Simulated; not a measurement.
Family: Si29H36, core. Gas-phase values, no solvent. Each species was relaxed from one start; no search for lower structures was made at this level. In the def2 sets, heavy atoms carry core potentials. All members: neutral, multiplicity 1. Level: B3LYP-D3(BJ)/def2-SVP // PBE-D3(BJ)/def2-SVP, beside PBE-D3(BJ)/def2-SVP at the same geometries. B3LYP has the VWN-RPA correlation part, as in Gaussian.  Orbital energies are measured against the vacuum level.

| species | HOMO, PBE (eV) | HOMO, B3LYP-D3(BJ) (eV) |
|---|---|---|
| Si29H36 nanodot | -6.21 | -6.97 |
| CSi28H36 (central Si replaced) | -6.19 | -6.90 |
| GeSi28H36 (central Si replaced) | -6.17 | -6.92 |
| SnSi28H36 (central Si replaced) | -6.09 | withheld |
| Si28H36 (central vacancy) | -5.93 | -6.68 |
| SSi28H36 (central Si replaced) | -5.63 | -6.33 |
| TeSi28H36 (central Si replaced) | -4.24 | -4.60 |
| SeSi28H36 (central Si replaced) | -3.93 | -4.18 |

Task: Fit y = a + b·x, y being the HOMO at the first level, to the 7 complete rows by least squares, with x = the PBE value in eV. Give a, b and the rms residual, and predict the withheld value.

Result: Means of the 7 rows: x̄ = -5.4714, ȳ = -6.0829 eV. Σ(x − x̄)² = 5.6777 and Σ(x − x̄)(y − ȳ) = 6.8994, so b = 1.215 and a = ȳ − b·x̄ = 0.565 eV. The rms residual is 0.036 eV. At x = -6.09 the line gives -6.83 eV. The run for SnSi28H36 (central Si replaced) gave -6.82 eV, so the line is off by 0.01 eV, within twice the rms residual.

Codes: unnamed code.
